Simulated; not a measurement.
Results of a calculation; reference values are marked as such.
Q: Valence configurations of Rf3+ (all share [Rn]). Level of theory: Dirac Kohn-Sham, PBE, spin-unpolarised, spherical densities, point nucleus; open shells fill j = l - 1/2 first (a radial shooting solver on a logarithmic mesh with Libxc functionals). Order these by energy: 5f14 7p1; 5f13 7s1 7p1; 5f14 7s1; 5f13 6d1 7s1; 5f13 6d2; 5f12 6d2 7s1; 5f13 7s2; 5f13.5 7s1 7p0.5; 5f14 7s0.5 7p0.5; 5f12.5 6d2 7s0.5.

A: From the lowest, in eV above it: 5f14 7s1 0.000; 5f14 7s0.5 7p0.5 3.118; 5f14 7p1 6.250; 5f13.5 7s1 7p0.5 11.961; 5f13 6d2 17.988; 5f13 6d1 7s1 18.190; 5f13 7s2 18.870; 5f13 7s1 7p1 25.563; 5f12.5 6d2 7s0.5 28.280; 5f12 6d2 7s1 40.010. NIST lists [Rn] 5f14 7s1 as the ground configuration; this level of theory agrees among the configurations tried. The energies are those of spherical spin-averaged densities, not of single terms.

Timing: 10 timed runs behind this took 0.21 to 0.24 s of wall time each (median 0.22 s), on one thread of Arm Neoverse V2. The hosts were shared with other jobs, which can slow a run.
